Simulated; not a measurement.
Values are calculated unless marked as measured or tabulated.
Species: Ne. Configuration: [He] 2s2 2p5.5 3p0.5 (fractional occupations, a model configuration). Code: a radial shooting solver on a logarithmic mesh with Libxc functionals. Model: non-relativistic Kohn-Sham, TPSS, spin-polarised, spherical densities, point nucleus; open shells are filled with parallel spins first; meta-GGA in the generalised Kohn-Sham scheme.

Radial electron density D(r) = 4 pi r^2 rho(r):

| r (bohr) | D(r) (e/bohr) | spin D(r) |
|---|---|---|
| 0.005038 | 0.1794 | 0.00000783 |
| 0.005772 | 0.2320 | 0.0000101 |
| 0.006613 | 0.2995 | 0.0000131 |
| 0.007577 | 0.3856 | 0.0000169 |
| 0.008681 | 0.4951 | 0.0000220 |
| 0.009945 | 0.6336 | 0.0000286 |
| 0.01139 | 0.8079 | 0.0000374 |
| 0.01305 | 1.026 | 0.0000493 |
| 0.01508 | 1.314 | 0.0000669 |
| 0.01727 | 1.651 | 0.0000906 |
| 0.01979 | 2.061 | 0.000125 |
| 0.02267 | 2.554 | 0.000176 |
| 0.02597 | 3.139 | 0.000253 |
| 0.02976 | 3.822 | 0.000372 |
| 0.03409 | 4.603 | 0.000559 |
| 0.03906 | 5.474 | 0.000856 |
| 0.04475 | 6.420 | 0.00133 |
| 0.05127 | 7.408 | 0.00208 |
| 0.05874 | 8.392 | 0.00326 |
| 0.06729 | 9.311 | 0.00512 |
| 0.0771 | 10.09 | 0.00800 |
| 0.08833 | 10.64 | 0.0124 |
| 0.1012 | 10.90 | 0.0190 |
| 0.1159 | 10.79 | 0.0288 |
| 0.1339 | 10.27 | 0.0439 |
| 0.1534 | 9.436 | 0.0640 |
| 0.1758 | 8.363 | 0.0914 |
| 0.2014 | 7.218 | 0.127 |
| 0.2307 | 6.191 | 0.173 |
| 0.2643 | 5.467 | 0.227 |
| 0.3028 | 5.176 | 0.291 |
| 0.3469 | 5.349 | 0.359 |
| 0.3975 | 5.899 | 0.426 |
| 0.4554 | 6.640 | 0.484 |
| 0.5217 | 7.328 | 0.524 |
| 0.5977 | 7.730 | 0.537 |
| 0.6848 | 7.695 | 0.520 |
| 0.7845 | 7.196 | 0.474 |
| 0.8988 | 6.302 | 0.405 |
| 1.03 | 5.155 | 0.325 |
| 1.189 | 3.851 | 0.238 |
| 1.363 | 2.699 | 0.164 |
| 1.561 | 1.739 | 0.103 |
| 1.788 | 1.027 | 0.0594 |
| 2.049 | 0.5573 | 0.0325 |
| 2.347 | 0.2790 | 0.0192 |
| 2.689 | 0.1314 | 0.0154 |
| 3.081 | 0.06328 | 0.0174 |
| 3.53 | 0.03789 | 0.0222 |
| 4.044 | 0.03492 | 0.0302 |
| 4.634 | 0.04257 | 0.0414 |
| 5.309 | 0.05294 | 0.0527 |
| 6.082 | 0.06338 | 0.0633 |
| 6.968 | 0.07072 | 0.0707 |
| 7.983 | 0.06873 | 0.0687 |
| 9.146 | 0.05463 | 0.0546 |
| 10.56 | 0.03620 | 0.0362 |
| 12.1 | 0.02174 | 0.0217 |
| 13.86 | 0.01157 | 0.0116 |
| 15.88 | 0.005282 | 0.00528 |
| 18.2 | 0.001973 | 0.00197 |
| 20.85 | 0.0005802 | 0.000580 |
| 23.89 | 0.0001311 | 0.000131 |

D(r) has 3 maxima, at r = 0.104, 0.632, 7.31 bohr, and minima at 0.308, 3.82 bohr, inside which lie 2.21, 9.52 electrons.

The run behind this needed 0.4 s on one thread of Arm Neoverse V2. The host was shared with other jobs, which can slow a run.
